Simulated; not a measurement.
Wavefunction ladder for C$_{2}$H$_{8}$GaN, SMILES `C[N](C)[GaH2]`

```xyz
12

C    -1.396    0.120   -0.020
N     0.043    0.059    0.003
C     0.546   -1.290   -0.036
Ga    1.111    1.531    0.074
H    -1.740    1.155    0.010
H    -1.805   -0.346   -0.929
H    -1.836   -0.408    0.838
H     0.221   -1.816   -0.945
H     0.190   -1.879    0.822
H     1.638   -1.296   -0.017
H     0.379    2.909    0.110
H     2.649    1.262    0.091
```

Charge 0, multiplicity 1. Correlated methods include outer-core shells of Ga, which these sets cover unevenly. Scalar relativity is left out up to krypton. The structure was optimised at the PBE0-D4/def2-TZVP level. Frozen core, restricted reference.

```json
{"basis": "def2-SVP", "HF (Eh)": "-2057.73172", "MP2 corr.": "-0.68320"}
{"basis": "def2-TZVPP", "HF (Eh)": "-2058.12869", "MP2 corr.": "-0.80707"}
{"basis": "def2-QZVPP", "HF (Eh)": "-2058.17620", "MP2 corr.": "-1.09121"}
```

Estimate the CCSD correlation energy and the (T) correction in each basis where they were run (hartree).


```
     basis  CCSD corr.       (T)
  def2-SVP    -0.72171  -0.02246
def2-TZVPP    -0.84045  -0.03346
```

Wall-clock times of runs on this molecule (12 atoms): PBE0-D4/def2-SVP single point, 1.2 s; PBE0-D4/def2-TZVPP single point, 3.2 s; PBE0-D4/def2-QZVPP single point, 10 s; PBE0-D4/def2-TZVP relaxation, 25 s; PBE0-D4/def2-TZVP vibrational analysis, 2.8 min. They ran on 4 threads of Arm Neoverse V1. The hosts were shared, so the times are rough. The program was a development build.
